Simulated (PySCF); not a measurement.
**Electronic absorption of [C7H11]+**

Species: C₇H₁₁ (charge +1).
InChI=1S/C7H11/c1-5-7(4)6(2)3/h5H,1-2H2,3-4H3/q+1

Method used: TDDFT PBE0/def2-SVPD, vertical, gas phase, core orbitals frozen in the response (PySCF). One conformer (not necessarily the lowest) at the GFN2-xTB geometry, without solvent, vibrations or thermal averaging. Torsions of this conformer, `[CH2:1]=[CH:2][C+:3]([CH3:4])[C:5](=[CH2:6])[CH3:7]`: C1–C2–C3–C4 -10°, C2–C3–C5–C6 27°.

```tsv
state	λ (nm)	E (eV)	f	main configurations (H = HOMO, L = LUMO)
S1	320.4	3.87	0.312	H→L (97%)
S2	260.8	4.75	0.025	H-2→L (76%), H-1→L (18%)
S3	250.9	4.94	0.054	H-1→L (61%), H-3→L (19%), H-2→L (13%)
S4	237.3	5.22	0.031	H-3→L (48%), H-4→L (29%), H-1→L (15%)
S5	226.7	5.47	0.0007	H-4→L (63%), H-3→L (28%)
S6	205.4	6.04	0.0069	H-5→L (74%), H-6→L (22%)
S7	194.0	6.39	0.051	H-6→L (72%), H-5→L (19%)
S8	190.3	6.51	0.032	H-7→L (89%)
```

Triplets, Tamm–Dancoff:

| state | E (eV) | λ (nm) | main configurations (H = HOMO, L = LUMO) |
| --- | --- | --- | --- |
| T1 | 1.92 | 647.4 | H→L (97%) |
| T2 | 3.28 | 377.7 | H-1→L (90%) |
| T3 | 4.48 | 277.0 | H-2→L (87%), H-3→L (8%) |

The lowest singlet comes at 320 nm (373 kJ/mol) in the ultraviolet; it is strong; its leading configuration is HOMO→LUMO (97%). The lowest level is also the most intense of those listed (f = 0.312). Löwdin shares by element: HOMO carbon 74% or more (atoms not listed hold the other 26%); LUMO carbon 76% or more (atoms not listed hold the other 24%). Orbital energies (eV): HOMO-3 -15.16, HOMO-2 -14.88, HOMO-1 -14.21, HOMO -12.69, LUMO -8.56, LUMO+1 -5.09, LUMO+2 -3.30. The oscillator strengths of these states sum to 0.513; summed over the whole spectrum of an exact calculation they would give the number of electrons, 52 (Thomas–Reiche–Kuhn). The listed states span 2.64 eV, and the widest gap between neighbours is 0.88 eV (S1 to S2). Singlets were solved by full linear response, triplets in the Tamm–Dancoff approximation.

On one thread, Arm Neoverse N1 (aarch64), shared host with 64 logical CPUs at a one-minute load of 50, this took 77 s wall (with the writing of density and orbital grids) and 0.88 GiB of memory at its peak.
